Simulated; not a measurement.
Reactions of FH₃OSn, SMILES `[OH][SnH2][F]`.

Program: an electronic-structure code. Geometries: PBE0-D4/def2-TZVP. ΔE: electronic, gas phase. CBS: MP2 limit from def2 TZ/QZ plus the TZ coupled-cluster correction, frozen cores. This one scheme is used for every species, atoms too. Functionals use def2-TZVPP. No spin–orbit coupling; open shells (•) take unrestricted orbitals. Spin–orbit coupling would lower the free atoms: a little for F. def2 core potentials past Kr. Bonds to Sn are less sure, by a few kJ/mol each and by 10 to 20 or more in all where they break to atoms, as the def2 sets lack core-valence functions. Each species was taken in one conformer, which may not be the lowest.

```csv
reaction,CCSD(T)/CBS(def2) (kcal/mol)
`[OH][SnH2][F]` + `[CH3][AlH2]` → `[CH3][AlH][SnH2][OH]` + H–F,?
`[OH][SnH2][F]` → H₂ + `[OH][Sn][F]`,-6.9
`[OH][SnH2][F]` + `NC=O` → `O=C[NH][SnH2][OH]` + H–F,?
`[OH][SnH2][F]` → F• + `[OH][SnH2]`•,124.4
`[OH][SnH2][F]` → H• + `[OH][SnH][F]`•,79.0
`[OH][SnH2][F]` + `[CH3]`• → `[OH][SnH][F]`• + CH₄,-33.8
`[OH][SnH2][F]` + `N[SiH3]` → `[OH][SnH2][NH][SiH3]` + H–F,9.9
`[OH][SnH2][F]` → `[OH]`• + `[F][SnH2]`•,?
`[OH][SnH2][F]` + `CCF` → `C[CH](F)[SnH2][F]` + H₂O,14.4
`[OH][SnH2][F]` + CH₃NH₂ → `C[NH][SnH2][OH]` + H–F,14.2
```

(1) Fill in the missing values. (Estimate.)

Largest T1 diagnostic: 0.018, for `[OH][SnH][F]`•.

Answers

(1) The calculation gave: `[OH][SnH2][F]` + `[CH3][AlH2]` → `[CH3][AlH][SnH2][OH]` + H–F: +3.5 kcal/mol; `[OH][SnH2][F]` + `NC=O` → `O=C[NH][SnH2][OH]` + H–F: +5.7 kcal/mol; `[OH][SnH2][F]` → `[OH]`• + `[F][SnH2]`•: +100.4 kcal/mol.

Wall times of runs on species here (2 to 11 atoms): PBE0-D4/def2-TZVPP single point (21 runs), 0.05 to 3.4 s each; PBE0-D4/def2-TZVP vibrational analysis (16 runs), 0.15 to 61 s each. They ran on 2 to 4 threads of various AMD EPYC and Arm Neoverse processors (where recorded). Some hosts were shared with other jobs. The program was a development build.
